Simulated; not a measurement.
Isomers of CH6AlNSi, relaxed with PBE0-D4/def2-TZVP; electronic energies, one conformer each and not always the lowest. Functionals use def2-TZVPP; CBS adds triple-zeta CCSD(T) − MP2 to the MP2 limit of def2-TZVPP and def2-QZVPP.

Order them by energy at frozen-core CCSD(T)/CBS, lowest first. (An estimate is asked.)
A. `[SiH3][CH]1[NH][AlH]1`
B. `C[SiH]1[NH][AlH]1`
C. `C=[N][AlH][SiH3]`
D. `C[N]1[AlH][SiH2]1`
E. `[AlH2][CH]1N[SiH2]1`
F. `[AlH2]/[N]=C\[SiH3]`
G. `[AlH2][N]1C[SiH2]1`

B (0.0 kcal/mol), D (18.3 kcal/mol), G (19.8 kcal/mol), C (22.0 kcal/mol), F (27.1 kcal/mol), A (42.3 kcal/mol), E (44.8 kcal/mol).

How do HF/CBS(def2), B3LYP, MP2/CBS(def2), ωB97M-V place them (kcal/mol, against `C[SiH]1[NH][AlH]1`)? (An estimate is asked.)

The calculation gave: 
| isomer | HF/CBS(def2) | B3LYP | MP2/CBS(def2) | ωB97M-V |
| --- | --- | --- | --- | --- |
| `[AlH2]/[N]=C\[SiH3]` | 15.8 | 21.8 | 30.2 | 26.5 |
| `[SiH3][CH]1[NH][AlH]1` | 41.7 | 42.1 | 42.3 | 41.8 |
| `[AlH2][N]1C[SiH2]1` | 14.0 | 18.6 | 19.2 | 18.8 |
| `C[N]1[AlH][SiH2]1` | 16.8 | 17.0 | 19.0 | 18.4 |
| `[AlH2][CH]1N[SiH2]1` | 43.3 | 44.7 | 44.9 | 43.9 |
| `C=[N][AlH][SiH3]` | 11.7 | 16.5 | 26.5 | 22.6 |

B3LYP here is the variant with VWN-RPA as its local correlation; programs differ in this.

Wall times of runs on species here (10 atoms): PBE0-D4/def2-TZVPP single point (7 runs), 2.5 to 4.2 s each; PBE0-D4/def2-TZVP vibrational analysis (7 runs), 2 to 2.9 min each. They ran on 2 threads of various Arm Neoverse and Intel Xeon processors. The hosts were shared, so the times are rough. The program was a development build.
